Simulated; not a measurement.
Born–Oppenheimer molecular dynamics of CH₆BFOSSi (12 atoms, charge 0, multiplicity 1). It goes on from the last frame of an earlier run, with new velocities.

Theory: RKS PBE-D4/STO-3G.

- ensemble: NVT, Nosé–Hoover chain
- time step: 0.5 fs
- steps asked: 400
- set temperature: 300 K
- thermostat: time constant 100 fs, chain length 3 (defaults)
- seed: 117077

Frames 0.5 fs apart, positions in Å, forces in eV/Å.

Velocities at 75.0 fs (Å/ps):

```
C -1.03 0.80 -3.96
Si -0.69 1.65 2.11
O -0.09 -1.48 0.09
S -2.18 0.90 1.84
B 6.09 1.30 -7.33
F -0.88 -3.86 2.37
H 21.84 5.42 -7.48
H 17.45 23.24 -4.92
H -2.91 -4.07 -14.83
H 10.26 -1.34 -1.17
H -1.10 -20.05 -4.73
H 8.25 -5.01 -4.45
```

```xyz
12
Properties=species:S:1:pos:R:3:forces:R:3 time_fs=75.0 energy_less_start_eV=0.202 T=180
C 0.396 -1.481 -0.718 -2.56 -0.63 0.19
Si 0.019 -0.033 0.455 -1.68 0.75 -1.11
O 1.561 0.241 1.153 0.37 -0.20 0.58
S -1.640 -0.675 1.783 0.74 0.90 -0.26
B -0.379 1.734 -0.544 1.50 -1.51 0.91
F -1.515 2.357 -0.637 -0.99 0.52 -0.19
H -0.306 -2.326 -0.402 0.78 0.84 -0.78
H 1.373 -1.817 -0.475 1.79 -0.60 0.18
H 0.324 -1.334 -1.828 -0.10 0.15 0.89
H 1.367 1.014 1.806 0.18 0.18 0.15
H -1.938 0.630 2.185 0.20 -0.70 -0.26
H 0.628 2.241 -0.936 -0.24 0.30 -0.30
12
Properties=species:S:1:pos:R:3:forces:R:3 time_fs=75.5 energy_less_start_eV=0.175 T=201
C 0.395 -1.481 -0.720 -2.02 -0.44 0.06
Si 0.018 -0.033 0.456 -1.69 0.75 -1.16
O 1.561 0.240 1.153 0.40 -0.25 0.55
S -1.641 -0.674 1.784 0.81 0.60 -0.36
B -0.376 1.734 -0.547 1.37 -1.52 0.97
F -1.516 2.355 -0.636 -0.88 0.49 -0.21
H -0.294 -2.322 -0.407 0.58 0.58 -0.66
H 1.384 -1.806 -0.478 1.47 -0.51 0.09
H 0.323 -1.336 -1.835 -0.09 0.16 1.03
H 1.373 1.014 1.806 0.16 0.21 0.18
H -1.939 0.619 2.183 0.13 -0.40 -0.17
H 0.632 2.239 -0.939 -0.24 0.33 -0.32
12
Properties=species:S:1:pos:R:3:forces:R:3 time_fs=76.0 energy_less_start_eV=0.148 T=221
C 0.394 -1.481 -0.722 -1.25 -0.21 0.01
Si 0.018 -0.032 0.457 -1.68 0.73 -1.19
O 1.561 0.239 1.153 0.41 -0.28 0.53
S -1.642 -0.674 1.785 0.90 0.27 -0.47
B -0.372 1.734 -0.551 1.21 -1.49 1.01
F -1.516 2.353 -0.635 -0.74 0.45 -0.22
H -0.281 -2.317 -0.413 0.31 0.23 -0.51
H 1.399 -1.797 -0.480 0.98 -0.37 -0.02
H 0.321 -1.337 -1.839 -0.09 0.17 1.09
H 1.379 1.014 1.806 0.14 0.22 0.18
H -1.939 0.607 2.180 0.05 -0.06 -0.07
H 0.635 2.237 -0.942 -0.24 0.34 -0.33
12
Properties=species:S:1:pos:R:3:forces:R:3 time_fs=76.5 energy_less_start_eV=0.133 T=233
C 0.393 -1.480 -0.724 -0.35 0.06 0.02
Si 0.017 -0.030 0.457 -1.67 0.71 -1.22
O 1.562 0.238 1.154 0.42 -0.29 0.53
S -1.643 -0.673 1.786 0.99 -0.10 -0.60
B -0.368 1.734 -0.554 1.02 -1.44 1.04
F -1.517 2.351 -0.634 -0.58 0.39 -0.22
H -0.267 -2.311 -0.421 0.00 -0.18 -0.33
H 1.415 -1.788 -0.482 0.40 -0.22 -0.15
H 0.319 -1.339 -1.840 -0.09 0.20 1.06
H 1.385 1.015 1.806 0.12 0.21 0.17
H -1.939 0.595 2.176 -0.03 0.31 0.04
H 0.638 2.237 -0.946 -0.23 0.35 -0.34
12
Properties=species:S:1:pos:R:3:forces:R:3 time_fs=77.0 energy_less_start_eV=0.136 T=232
C 0.391 -1.480 -0.726 0.58 0.37 0.10
Si 0.016 -0.029 0.458 -1.64 0.68 -1.24
O 1.562 0.237 1.154 0.42 -0.28 0.54
S -1.644 -0.672 1.787 1.08 -0.46 -0.72
B -0.364 1.734 -0.557 0.82 -1.36 1.06
F -1.518 2.349 -0.633 -0.41 0.32 -0.22
H -0.253 -2.306 -0.429 -0.33 -0.64 -0.13
H 1.433 -1.780 -0.484 -0.18 -0.08 -0.27
H 0.317 -1.339 -1.839 -0.09 0.24 0.95
H 1.391 1.016 1.807 0.10 0.18 0.13
H -1.939 0.584 2.173 -0.12 0.68 0.16
H 0.640 2.237 -0.951 -0.23 0.35 -0.35
12
Properties=species:S:1:pos:R:3:forces:R:3 time_fs=77.5 energy_less_start_eV=0.155 T=218
C 0.390 -1.480 -0.728 1.43 0.68 0.23
Si 0.015 -0.028 0.459 -1.60 0.65 -1.25
O 1.562 0.237 1.155 0.42 -0.26 0.56
S -1.645 -0.672 1.787 1.16 -0.79 -0.83
B -0.360 1.733 -0.559 0.60 -1.26 1.06
F -1.518 2.348 -0.632 -0.22 0.23 -0.22
H -0.239 -2.302 -0.438 -0.64 -1.07 0.06
H 1.450 -1.771 -0.487 -0.71 0.04 -0.38
H 0.314 -1.339 -1.835 -0.09 0.29 0.76
H 1.397 1.017 1.808 0.08 0.13 0.09
H -1.939 0.574 2.170 -0.19 1.02 0.26
H 0.642 2.238 -0.957 -0.22 0.35 -0.35
12
Properties=species:S:1:pos:R:3:forces:R:3 time_fs=78.0 energy_less_start_eV=0.181 T=199
C 0.389 -1.480 -0.730 2.11 0.94 0.43
Si 0.014 -0.027 0.459 -1.55 0.60 -1.25
O 1.562 0.236 1.155 0.41 -0.22 0.59
S -1.645 -0.671 1.788 1.22 -1.05 -0.91
B -0.356 1.732 -0.562 0.37 -1.15 1.06
F -1.519 2.346 -0.631 -0.03 0.14 -0.22
H -0.228 -2.301 -0.446 -0.88 -1.42 0.22
H 1.466 -1.763 -0.491 -1.14 0.12 -0.45
H 0.312 -1.338 -1.830 -0.11 0.34 0.50
H 1.404 1.019 1.809 0.07 0.07 0.03
H -1.940 0.567 2.168 -0.26 1.29 0.34
H 0.643 2.240 -0.964 -0.22 0.33 -0.34
12
Properties=species:S:1:pos:R:3:forces:R:3 time_fs=78.5 energy_less_start_eV=0.202 T=183
C 0.388 -1.479 -0.731 2.58 1.08 0.69
Si 0.013 -0.026 0.460 -1.49 0.56 -1.24
O 1.562 0.235 1.156 0.39 -0.18 0.62
S -1.646 -0.671 1.789 1.26 -1.20 -0.97
B -0.351 1.730 -0.564 0.14 -1.01 1.04
F -1.520 2.345 -0.630 0.17 0.05 -0.21
H -0.218 -2.303 -0.454 -1.00 -1.61 0.33
H 1.479 -1.755 -0.496 -1.46 0.17 -0.50
H 0.309 -1.337 -1.823 -0.12 0.40 0.20
H 1.411 1.021 1.811 0.05 0.00 -0.03
H -1.941 0.563 2.167 -0.30 1.44 0.39
H 0.643 2.243 -0.971 -0.23 0.31 -0.33
12
Properties=species:S:1:pos:R:3:forces:R:3 time_fs=79.0 energy_less_start_eV=0.208 T=180
C 0.388 -1.478 -0.733 2.78 1.06 1.01
Si 0.011 -0.025 0.460 -1.42 0.51 -1.21
O 1.563 0.234 1.156 0.37 -0.14 0.65
S -1.646 -0.671 1.789 1.27 -1.22 -0.98
B -0.347 1.729 -0.566 -0.09 -0.86 1.01
F -1.521 2.343 -0.629 0.37 -0.05 -0.20
H -0.211 -2.309 -0.461 -0.99 -1.62 0.38
H 1.488 -1.746 -0.503 -1.64 0.19 -0.51
H 0.306 -1.334 -1.816 -0.14 0.46 -0.13
H 1.419 1.023 1.812 0.03 -0.06 -0.09
H -1.943 0.562 2.167 -0.31 1.47 0.40
H 0.643 2.246 -0.979 -0.23 0.27 -0.31
12
Properties=species:S:1:pos:R:3:forces:R:3 time_fs=79.5 energy_less_start_eV=0.193 T=191
C 0.388 -1.477 -0.735 2.72 0.87 1.34
Si 0.010 -0.023 0.460 -1.34 0.45 -1.18
O 1.563 0.233 1.157 0.35 -0.11 0.67
S -1.647 -0.671 1.790 1.24 -1.11 -0.96
B -0.342 1.727 -0.568 -0.31 -0.70 0.96
F -1.522 2.341 -0.628 0.56 -0.15 -0.19
H -0.206 -2.319 -0.468 -0.84 -1.42 0.35
H 1.494 -1.736 -0.510 -1.70 0.17 -0.50
H 0.302 -1.331 -1.809 -0.17 0.51 -0.44
H 1.426 1.025 1.813 0.01 -0.12 -0.14
H -1.946 0.565 2.167 -0.28 1.37 0.37
H 0.643 2.251 -0.988 -0.24 0.23 -0.28
12
Properties=species:S:1:pos:R:3:forces:R:3 time_fs=80.0 energy_less_start_eV=0.163 T=215
C 0.389 -1.476 -0.736 2.43 0.56 1.63
Si 0.008 -0.022 0.460 -1.25 0.40 -1.14
O 1.564 0.232 1.158 0.32 -0.10 0.67
S -1.647 -0.671 1.790 1.18 -0.88 -0.89
B -0.338 1.725 -0.569 -0.51 -0.54 0.91
F -1.523 2.340 -0.627 0.74 -0.24 -0.18
H -0.203 -2.333 -0.473 -0.59 -1.06 0.28
H 1.496 -1.726 -0.519 -1.63 0.13 -0.46
H 0.298 -1.326 -1.804 -0.19 0.55 -0.70
H 1.433 1.026 1.814 -0.01 -0.15 -0.18
H -1.949 0.571 2.168 -0.23 1.15 0.30
H 0.642 2.255 -0.998 -0.26 0.18 -0.25
12
Properties=species:S:1:pos:R:3:forces:R:3 time_fs=80.5 energy_less_start_eV=0.126 T=244
C 0.390 -1.475 -0.737 1.95 0.18 1.83
Si 0.007 -0.021 0.460 -1.16 0.34 -1.08
O 1.565 0.230 1.159 0.30 -0.10 0.65
S -1.647 -0.671 1.790 1.10 -0.56 -0.80
B -0.334 1.723 -0.571 -0.71 -0.37 0.85
F -1.523 2.338 -0.626 0.91 -0.33 -0.16
H -0.201 -2.349 -0.478 -0.28 -0.60 0.18
H 1.493 -1.716 -0.529 -1.43 0.07 -0.39
H 0.294 -1.320 -1.800 -0.21 0.57 -0.86
H 1.440 1.027 1.815 -0.04 -0.17 -0.20
H -1.953 0.580 2.171 -0.16 0.84 0.21
H 0.640 2.260 -1.008 -0.27 0.12 -0.21
```

Of the whole run (200 fs, mean temperature of the second half 320 K): The conserved energy stayed within 0.19 meV per atom of its start (net change 0.03 meV per atom), so the integration is sound. A run of 0.2 ps of so small a system gives no equilibrium averages. Limits of this set-up: minimal basis.

The run took 14 min on 1 thread of Arm Neoverse V1, with other jobs on the host, peak memory 0.088 GiB.
